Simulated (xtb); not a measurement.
OSe (SMILES O=[Se]), triplet, geometry from GFN2-xTB.

The xtb input:
```
$ xtb mol.xyz --gfn 0 --uhf 2 --json

# file mol.xyz
2

O     -0.00000000    -0.00000000    -1.29850896
Se     0.00000000     0.00000000     0.30553152
```

Problem. What is the computed partial charges in atom order (GFN0-xTB in xtb 6.7.1)?

Solution. O1 -0.15, Se2 0.15

Problem. Give the total energy at the level GFN0-xTB.

Solution. -6.4502 Eh
